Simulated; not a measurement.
The lithium ion Li+, configuration 1s1 2s1 (not the ground configuration). Method: non-relativistic Kohn-Sham, PBEsol, spin-polarised, spherical densities, point nucleus; open shells are filled with parallel spins first; computed with a radial shooting solver on a logarithmic mesh with Libxc functionals.

Unscreened Slater integrals over Kohn-Sham orbitals (cm^-1). They are taken over the spin-up orbitals. Empty in this configuration: 2p.

| integral | value |
|---|---|
| F0(2s,2s) | 80131 |
| F0(2s,1s) | 111260 |
| G0(2s,1s) | 8964.9 |
| F0(2s,2p) | 82125 |
| G1(2s,2p) | 50461 |
| F0(1s,1s) | 404480 |
| F0(1s,2p) | 117120 |
| G1(1s,2p) | 14938 |
| F0(2p,2p) | 85151 |
| F2(2p,2p) | 40521 |

The run behind this took 0.05 s of wall time on one thread (processor not recorded).
